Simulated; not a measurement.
The multiplicity was assumed; other spin states weren't computed.

B3LYP has the VWN-RPA correlation part, as in Gaussian. 

CpTi(C7H7) (troticene) (charge 0, multiplicity 1)

Computed with B3LYP-D3(BJ)/def2-TZVP // r2SCAN-D4/def2-SVP.

```json
{
 "HOMO": "-5.10 eV",
 "dipole_moment": "1.48 D",
 "LUMO": "-1.71 eV",
 "HOMO–LUMO gap": "3.39 eV",
 "vertical ionisation energy (Delta-SCF)": "6.75 eV",
 "charge on the central atom (Mulliken)": "0.76 e",
 "total_energy": "-35762.34 eV",
 "cost": "about 60 core-minutes (a rough figure)"
}
```

```xyz
25

Ti     0.0004    -0.0020    -0.0100
C      1.2141    -0.0055     1.9643
H      2.3043    -0.0103     1.9385
C      0.3822     1.1506     1.9640
H      0.7239     2.1858     1.9379
C     -0.9743     0.7167     1.9659
H     -1.8534     1.3614     1.9413
C     -0.9809    -0.7076     1.9674
H     -1.8659    -1.3443     1.9439
C      0.3716    -1.1538     1.9665
H      0.7037    -2.1922     1.9432
C      1.6440     0.0026    -1.4723
H      2.7272     0.0040    -1.3242
C      1.0220     1.2885    -1.4706
H      1.6959     2.1358    -1.3169
C     -0.3705     1.6041    -1.4682
H     -0.6125     2.6587    -1.3098
C     -1.4858     0.7124    -1.4662
H     -2.4618     1.1806    -1.3119
C     -1.4836    -0.7162    -1.4692
H     -2.4583    -1.1881    -1.3178
C     -0.3656    -1.6046    -1.4745
H     -0.6046    -2.6606    -1.3213
C      1.0259    -1.2851    -1.4755
H      1.7022    -2.1310    -1.3251
```
Charge 0, spin multiplicity 1.
